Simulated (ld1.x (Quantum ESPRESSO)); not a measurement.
**Transferability test, TM potential for Np (Z = 93)**

Np (Z = 93), norm-conserving Troullier–Martins (Kleinman–Bylander form), made with ld1.x (Quantum ESPRESSO) 7.5 (LDA (PZ), scalar-relativistic). Core [Xe] 4f14 5d10 6s2, reference 5f3.5 6p6 6d1.5 7s2 7p0. Waves: 7s (bound): rc 2.90 bohr; 6p (bound): rc 2.65 bohr; 5f (bound): rc 1.55 bohr; 6d (bound): rc 2.70 bohr. Local part: the d channel. Core correction: none.

Energies are relative to the spin-unpolarised reference configuration 5f3.5 6p6 6d1.5 7s2 7p0; without spin polarisation the order of configurations can differ from experiment. Not all tests gave a result: 6 of 9 tests not solved or not reliable. Left out of the table: 5f4 6p6 6d1 7s2 7p0 (solver errors, printed error -1100 eV); 5f4 6p6 6d1.5 7s1.5 7p0 (solver errors, printed error -1149 eV); 5f3 6p6 6d1 7s2 7p0 (solver errors, printed error -1103 eV); 5f5 6p6 6d0 7s2 7p0 (solver errors, printed error -1150 eV); 5f3.5 6p6 6d1.5 7s2 7p0 (spin-polarised) (solver errors, printed error -1137 eV); 5f4 6p6 6d1 7s2 7p0 (spin-polarised) (solver errors, printed error +3.5 eV).

```csv
valence configuration,charge,ΔE all-electron (eV),error AE − PS (meV)
5f4 6p6 6d1 7s1 7p0,+1,5.736,-84
5f4 6p6 6d1 7s0 7p0,+2,18.293,-137
5f5 6p6 6d1 7s0 7p0,+1,6.305,-397
```

Note: ghost state, extra bound levels that the all-electron valence spectrum of the same l lacks: s at -8.0 eV. A true bound ghost makes a file unfit for plane-wave use.

Run time: the run behind this took 7.6 s (wall time) on one thread (processor not recorded).
